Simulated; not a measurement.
Consider the formal exchange of groups at the In–C bond: `C#[C][In]([CH3])[CH3]` + `C#C` → `C#[C][In]([CH3])[C]#C` + CH₄.

Calculated with an electronic-structure code (gas phase, PBE0-D4/def2-TZVP geometries, no zero-point term in ΔE). CCSD(T)/CBS adds triple-zeta CCSD(T) − MP2 to the extrapolated MP2 energy (def2 sets, frozen cores). This one scheme is used for every species. Functionals use def2-TZVPP. HSE06 is defined as in plane-wave codes. def2 core potentials past Kr. For In outer-core shells are correlated without core-valence functions, which leaves a few kJ/mol of doubt a bond.

Problem. Is it downhill or uphill in electronic energy at CCSD(T)/CBS, and by how much? (Best estimate.)

Solution. The calculation gave: Downhill: ΔE = -55.4 kJ/mol.

Problem. What do these levels give: PBE-D4, r2SCAN-D4, B97M-V, HSE06-D4, CAM-B3LYP-D4, ωB97M-V, r2SCAN, r2SCANh, HSE06, CCSD(T)/def2-SVP, CCSD(T)/def2-TZVPP, MP2/CBS(def2)? (An estimate is asked.)

Solution. The calculation gave: PBE-D4 -51.8, r2SCAN-D4 -56.5, B97M-V -60.9, HSE06-D4 -54.6, CAM-B3LYP-D4 -55.7, ωB97M-V -55.1, r2SCAN -56.4, r2SCANh -56.7, HSE06 -54.3, CCSD(T)/def2-SVP -63.5, CCSD(T)/def2-TZVPP -59.3, MP2/CBS(def2) -56.1 kJ/mol.

Largest T1 diagnostic among the species: 0.014.

At CCSD(T), def2-SVP lies −8.1 kJ/mol from the extrapolated value and def2-TZVPP −3.9 kJ/mol. From BLYP to BHLYP (50 % exact exchange), in def2-TZVPP and without D4, ΔE moves by −5.9 kJ/mol. Leaving LDA and LC-ωPBE aside and taking each functional with its dispersion term where it has one, the values spread over 9.2 kJ/mol, from B97M-V to PBE-D4. LDA lies +4.8 kJ/mol from PBE without D4.

Wall times of runs on species here (4 to 12 atoms): PBE-D4/def2-TZVPP single point (4 runs), 0.3 to 3 s each; B3LYP-D4/def2-TZVPP single point (4 runs), 0.4 to 6.5 s each; CCSD(T)/def2-SVP single point (4 runs), 0.2 to 12 s each; CCSD(T)/def2-TZVPP single point (4 runs), 0.55 s to 5.7 min each. They ran on 2 to 4 threads of AMD EPYC 7B13 or Arm Neoverse V2 (where recorded). Some hosts were shared, so the times are rough. The program was a development build.
